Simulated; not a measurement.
Neutral helium, configuration 1s1 2p1 (not the ground configuration). All-electron calculation, scalar-relativistic Kohn-Sham, AM05, spin-polarised, spherical densities, point nucleus; open shells are filled with parallel spins first. Program: a radial shooting solver on a logarithmic mesh with Libxc functionals.

Unscreened Slater integrals over Kohn-Sham orbitals (hartree). They are taken over the spin-up orbitals. Empty in this configuration: 2s.

integral,value
"F0(2p,2p)",0.19626
"F2(2p,2p)",0.092175
"F0(2p,1s)",0.27508
"G1(2p,1s)",0.022623
"F0(2p,2s)",0.20080
"G1(2p,2s)",0.12764
"F0(1s,1s)",1.2145
"F0(1s,2s)",0.28620
"G0(1s,2s)",0.018178
"F0(2s,2s)",0.20626

Derived for the open shells (J is the average intra-shell exchange parameter used in DFT+U). 2p: J = F2/5 = 0.01843 hartree.

Time and hardware: the run behind this took 0.09 s of wall time on one thread (processor not recorded).
